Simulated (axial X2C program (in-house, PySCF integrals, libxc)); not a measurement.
**RgS: bond constants with and without spin–orbit coupling**

All values were computed with an in-house relativistic program for diatomic molecules. Spin-free means the one-electron spin-free X2C Hamiltonian; two-component (2c) means X2C with spin–orbit coupling and atomic mean-field two-electron Coulomb and Gaunt terms, so the difference of the two also holds small scalar two-electron terms. Basis: Rg dyall-cv3z [14s16p12d8f4g], S dyall-av3z [9s8p3d2f] (cores contracted in-house); Gaussian nuclei, density fitting, unrestricted open shells. Masses: Rg 282 u (mass number), S 31.972 u.

State, spin-free: M_S = 1/2, Λ = 1 (beyond evenly filled blocks: π+α, π+β, π-α); electrons by block: σα: 22, σβ: 22, π+α: 13, π+β: 13, π-α: 13, π-β: 12, δ+α: 6, δ+β: 6, δ-α: 6, δ-β: 6, φ+α: 2, φ+β: 2, φ-α: 2, φ-β: 2. Fragments: Rg + S.

State, 2c: Ω = 3/2 (⟨Sz⟩ = 0.62, ⟨Lz⟩ = 0.88 at PBE0); electrons by block: 1/2: 35, -1/2: 35, 3/2: 19, -3/2: 18, 5/2: 8, -5/2: 8, 7/2: 2, -7/2: 2. Fragments: Rg + S.

```tsv
Hamiltonian	level	Re (Å)	ωe (cm⁻¹)	αe (cm⁻¹)	De (eV)	μ (D)
spin-free	PBE0	2.152	489.9	0.000502	2.65	-1.34
spin-free	CCSD	2.167	469.0	0.000531	2.32	n/a
spin-free	CCSD(T)	2.169	466.8	n/a	n/a	n/a
spin-free	B97-3	2.163	476.9	0.000512	2.56	-1.37
2c	PBE0	2.118	514.0	0.000534	2.75	-0.70
2c	B97-3	2.128	501.1	0.000543	2.62	-0.85
```

Correlated methods: 17 electrons correlated (number of frozen shells: Rg 6 s, 5 p, 3 d, 2 f; S 2 s, 1 p), 313 virtual spin orbitals or spinors in MP2, 110 natural virtuals in coupled cluster.

Dipoles are positive if S is the positive end.

Occupations by symmetry block were frozen at the best pattern of an incomplete PBE0 search. Dissociation energies refer to the lowest single-determinant-based atoms at the same level and basis. De is not given where an atomic determinant may have missed its ground term or J level, or where the truncated virtual space spoils (T). Density functionals use the spin component along the axis (collinear). CCSD and (T) use frozen natural virtuals with an MP2 correction for the truncation; (T) itself is uncorrected, so its De runs slightly low. A 2c atom that is not at its ground J level misses part of its spin–orbit lowering, and De is too large by that part (0.04 eV or less for light atoms). This holds for PBE0. Without a current term, density functionals place determinants with orbital angular momentum somewhat too high. With several unpaired electrons one determinant need not be a pure state. The determinant is spin-polarised beyond a pure state at some levels (its spin-free form has ⟨S²⟩ too high), which makes Re and μ there less reliable.

No reliable constants came from CCSD (2c), CCSD(T) (2c), HF (2c), HF (spin-free), MP2 (2c), MP2 (spin-free): no minimum in range, unconverged points, a curve that is not smooth, a change of character along it, or the two Hamiltonians disagreeing along it.

Rough cost a point (2c) on 1 thread(s) of a shared host, integrals apart: PBE0 2.8 s, B97-3 2.7 s.

The whole task took 8.7 min on 1 thread of Arm Neoverse V2 (shared host).
